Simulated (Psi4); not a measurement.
Here is a job for Psi4.
```
memory 2 GB

molecule {
0 2
C     2.77665086    0.36707987   -0.36741398
O     1.48404089    0.59626067   -0.00898571
C     0.79265986   -0.50133145    0.53286416
C    -0.67553091   -0.12856163    0.70659177
O    -1.34980012   -0.35924637   -0.50587503
C    -2.68826857    0.06159436   -0.48012240
H     3.28799376   -0.49988360    0.01013616
H     3.30837259    1.25198531   -0.65175762
H     1.22965214   -0.77247067    1.50583187
H     0.86002529   -1.36689995   -0.13892640
H    -0.74368447    0.93182852    0.99097054
H    -1.12315578   -0.73615109    1.50953134
H    -3.25728402   -0.46832197    0.29485327
H    -3.10500220   -0.16913098   -1.45802687
H    -2.76391114    1.14024317   -0.29524372
}

set {
  basis sto-3g
  reference uhf
  cc_type df
  mp2_type df
  scf_type df
}

energy('ccsd')
print_variables()
```

### Question
Give the nuclear repulsion energy of this geometry, which depends on neither the method nor the basis.

### Answer
247.0392 Eh

### Question
Predict the SCF-reference <S^2> from CCSD/STO-3G.

### Answer
0.760

This <S^2> belongs to the state on which the SCF converged, which isn't shown to be the lowest.

### Question
Roughly what does it cost on one core?

### Answer
very roughly 13 core-seconds.
